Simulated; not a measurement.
Results at the PBE0-D4/def2-TZVP geometry: size of the dipole moment (ωB97M-V/def2-TZVPP) 2.29 D; HOMO energy (PBE/def2-TZVPP) -5.54 eV; HOMO–LUMO gap (PBE0/def2-TZVPP) 5.86 eV.

Each molecule was computed in one conformer, which needn't be the lowest.

Task: Which molecule gave them?
A. `C1=NCCS1`
B. `N/C=C\[SiH2]I`
C. `CC1=C(N)S1`
D. `CC1(S)C=N1`

Result: D. The others give `C1=NCCS1`: 1.47, -5.53, 6.41; `CC1=C(N)S1`: 3.39, -3.68, 5.11; `N/C=C\[SiH2]I`: 2.85, -5.41, 5.76.

Wall-clock times of runs on species here: PBE0-D4/def2-TZVP relaxation (4 runs), 18 to 45 s each. They ran on 4 threads of Arm Neoverse V1 or Arm Neoverse V2. Shared hosts; development build.
